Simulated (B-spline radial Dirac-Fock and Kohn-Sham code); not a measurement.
**Elastic and transport cross sections of hassium for electrons**

Model: relativistic (Dirac) partial waves in the static field of the Dirac-Fock atom with Furness-McCarthy exchange, without polarisation or absorption potentials. Program: a radial B-spline solver. σ_tr1 and σ_tr2 weight the cross section with 1 − P₁ and 1 − P₂ of cos θ; "backward" is the share scattered beyond 90°.

```tsv
energy (eV)	σ (a₀²)	σ_tr1 (a₀²)	σ_tr2 (a₀²)	σ/σ_tr1	backward (%)
26400	2.37	0.0606	0.104	39.2	0.66
29100	2.25	0.0527	0.0921	42.6	0.61
30000	2.21	0.0505	0.0885	43.8	0.59
30300	?	?	?	?	?
30400	2.19	0.0495	0.0870	44.3	0.58
34300	2.05	0.0416	0.0742	49.2	0.52
44200	1.77	0.0289	0.0530	61.4	0.41
50000	1.65	0.0242	0.0449	68.4	0.36
63300	1.45	0.0172	0.0327	84.3	0.29
68100	1.39	0.0154	0.0296	89.9	0.27
79200	1.28	0.0124	0.0241	103	0.23
100000	1.12	0.00885	0.0176	127	0.18
101000	1.12	0.00872	0.0173	128	0.18
200000	0.792	0.00326	0.00687	243	0.080
300000	0.668	0.00182	0.00397	366	0.049
```

Q: Fill in the row for 30.3 keV.

A: σ = 2.20 a₀², σ_tr1 = 0.0498 a₀², σ_tr2 = 0.0873 a₀², σ/σ_tr1 = 44.2, backward 0.58 %. The ratio σ/σ_tr1 is roughly the number of elastic collisions that randomise the direction.

Values without a named source are computed, but for edge energies of neutral atoms, which are taken from tables.
